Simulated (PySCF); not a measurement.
Isomers of C6H15O2P, mass 150.081 u with the commonest isotopes. Level of theory: PBE0/pcSseg-1 in PySCF (dipole) on a GFN2-xTB geometry, gas phase. One conformer each, none proved a minimum here; rigid rotors.

Question: Order these by radius of gyration √(Σ m r²/M), smallest first.
A. `[CH3:1][C:2]([CH3:3])([CH3:4])[P@@:5]([CH3:6])(=[O:7])[CH2:8][OH:9]` with C2–P5–C8–O9 -173°, P5–C8–O9–H 46°
B. `[CH3:1][CH2:2][C:3]([CH3:4])([CH3:5])[P@@:6]([CH3:7])(=[O:8])[OH:9]` with C1–C2–C3–C4 -178°, C2–C3–P6–C7 -56°, C3–P6–O9–H -124°
C. `[CH3:1][CH2:2][P:3](=[O:4])([CH2:5][CH3:6])[CH2:7][O:8][CH3:9]` with C1–C2–P3–O4 173°, C2–P3–C5–C6 173°, C2–P3–C7–O8 64°, P3–C7–O8–C9 180°
D. `[CH3:1][C:2]([CH3:3])([CH3:4])[CH2:5][P@H:6](=[O:7])[CH2:8][OH:9]` with C2–C5–P6–O7 -51°, C5–P6–C8–O9 73°, P6–C8–O9–H 49°

Answer: B (1.976 Å), A (2.055 Å), C (2.168 Å), D (2.252 Å).

Question: Order these by rotational constant C, largest first.
A. `[CH3:1][CH2:2][C:3]([CH3:4])([CH3:5])[P@@:6]([CH3:7])(=[O:8])[OH:9]` with C1–C2–C3–C4 -178°, C2–C3–P6–C7 -56°, C3–P6–O9–H -124°
B. `[CH3:1][CH2:2][P:3](=[O:4])([CH2:5][CH3:6])[CH2:7][O:8][CH3:9]` with C1–C2–P3–O4 173°, C2–P3–C5–C6 173°, C2–P3–C7–O8 64°, P3–C7–O8–C9 180°
C. `[CH3:1][C:2]([CH3:3])([CH3:4])[CH2:5][P@H:6](=[O:7])[CH2:8][OH:9]` with C2–C5–P6–O7 -51°, C5–P6–C8–O9 73°, P6–C8–O9–H 49°
D. `[CH3:1][CH2:2][P@:3](=[O:4])([OH:5])[CH2:6][CH:7]([CH3:8])[CH3:9]` with C1–C2–P3–O4 52°, C2–P3–O5–H 122°, C2–P3–C6–C7 -61°, P3–C6–C7–C8 172°
E. `[CH3:1][C:2]([CH3:3])([CH3:4])[P@@:5]([CH3:6])(=[O:7])[CH2:8][OH:9]` with C2–P5–C8–O9 -173°, P5–C8–O9–H 46°

Answer: A (1093 MHz), E (978.2 MHz), B (861.7 MHz), D (775.5 MHz), C (750.9 MHz).

Question: Order these by out-of-plane moment Σ m c² = (Ia + Ib − Ic)/2, smallest first.
A. `[CH3:1][C:2]([CH3:3])([CH3:4])[P@@:5]([CH3:6])(=[O:7])[CH2:8][OH:9]` with C2–P5–C8–O9 -173°, P5–C8–O9–H 46°
B. `[CH3:1][CH2:2][P:3](=[O:4])([CH2:5][CH3:6])[CH2:7][O:8][CH3:9]` with C1–C2–P3–O4 173°, C2–P3–C5–C6 173°, C2–P3–C7–O8 64°, P3–C7–O8–C9 180°
C. `[CH3:1][CH2:2][C:3]([CH3:4])([CH3:5])[P@@:6]([CH3:7])(=[O:8])[OH:9]` with C1–C2–C3–C4 -178°, C2–C3–P6–C7 -56°, C3–P6–O9–H -124°
D. `[CH3:1][C:2]([CH3:3])([CH3:4])[CH2:5][P@H:6](=[O:7])[CH2:8][OH:9]` with C2–C5–P6–O7 -51°, C5–P6–C8–O9 73°, P6–C8–O9–H 49°
E. `[CH3:1][CH2:2][P@:3](=[O:4])([OH:5])[CH2:6][CH:7]([CH3:8])[CH3:9]` with C1–C2–P3–O4 52°, C2–P3–O5–H 122°, C2–P3–C6–C7 -61°, P3–C6–C7–C8 172°

Answer: D (87.81 u·Å²), E (108.02 u·Å²), A (117.31 u·Å²), B (118.68 u·Å²), C (123.37 u·Å²).

```tsv
SMILES	point group	Ia (u·Å²)	Ib (u·Å²)	Ic (u·Å²)	κ	μa (D)	μb (D)	μc (D)
CC(C)(C)C[P@H](=O)CO	C1	212.84	635.78	673.00	-0.95	1.17	1.31	2.57
CC(C)(C)[P@@](C)(=O)CO	C1	257.06	494.21	516.65	-0.91	2.66	0.67	2.63
CC[P@](=O)(O)CC(C)C	C1	230.63	637.09	651.67	-0.97	0.59	0.99	2.19
CCC(C)(C)[P@@](C)(=O)O	C1	301.66	407.52	462.43	-0.49	0.63	1.57	1.79
CCP(=O)(CC)COC	C1	355.55	468.31	586.51	-0.22	3.29	0.40	2.09
```

Cost: 5 timed runs behind this (PBE0/pcSseg-1 NMR shielding; inputs of 24 atoms) took 46 s to 3.2 min of wall time each (median 2.3 min), on one thread of Intel Xeon 6975P-C (where recorded). Some hosts were shared with other jobs, which can slow a run.
